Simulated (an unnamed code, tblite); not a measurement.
Cost and result up the ladder for Ti(C5H4CCH)Cl3 (C7H5Cl3Ti) (16 atoms). Charge 0, multiplicity 1. Geometry: PBE0-D4/def2-SVP.

```tsv
atom	x (Å)	y (Å)	z (Å)
Ti1	-0.2307	1.4044	-0.0516
C2	-0.0780	-0.9145	0.2475
C3	-0.9491	-1.5237	1.1876
C4	-1.6853	-2.0578	1.9888
C5	1.2092	-0.3623	0.5252
C6	1.7003	0.2135	-0.6614
C7	0.7329	0.0197	-1.6835
C8	-0.3569	-0.6806	-1.1320
H9	-2.3433	-2.5215	2.7008
H10	1.6889	-0.3529	1.5011
H11	2.6345	0.7622	-0.7665
H12	0.8013	0.3953	-2.7031
H13	-1.2782	-0.9561	-1.6398
Cl14	-2.3776	1.5159	-0.5135
Cl15	0.6418	3.1434	-1.0831
Cl16	-0.1099	1.9150	2.0834
```

The unnamed code on 4 threads of Arm Neoverse V2 on a shared host; xTB runs through tblite. Times are rough, summed over both states, and most runs start from the orbitals of an earlier one. PBE0-D4/def2-TZVP serves as the yardstick here, not as an exact answer. The other state is a doublet.

The xTB rows come from tblite.

Raw xTB energies of ions are shifted by several eV.

```
                          level  functions  vertical IE (eV)  difference from PBE0-D4/def2-TZVP (eV)
                       GFN2-xTB         69             13.28                                    4.26
               PBE-D4/def2-TZVP        403              8.72                                   -0.30
           r2SCANh-D4/def2-TZVP        403              8.91                                   -0.11
                       GFN1-xTB         74             14.34                                    5.32
PBE0-D4/def2-TZVP (with forces)        403              9.02                                    0.00
```

(1) Estimate how long each takes.

Results:

(1) PBE-D4/def2-TZVP 32 s; PBE0-D4/def2-TZVP (with forces) 91 s; r2SCANh-D4/def2-TZVP 99 s. On shared hardware such times vary by a factor of up to 3.

Wall-clock times with 16 atoms in the input: PBE-D4/def2-TZVP single point in the unnamed code (2 runs), 9.5 to 22 s each on 4 threads; PBE0-D4/def2-TZVP single point in the unnamed code (2 runs), 33 to 58 s each on 4 threads; r2SCANh-D4/def2-TZVP single point in the unnamed code (2 runs), 31 to 68 s each on 4 threads. They ran on Arm Neoverse V2. The machines were shared, so the times are rough. The unnamed code was a development build.
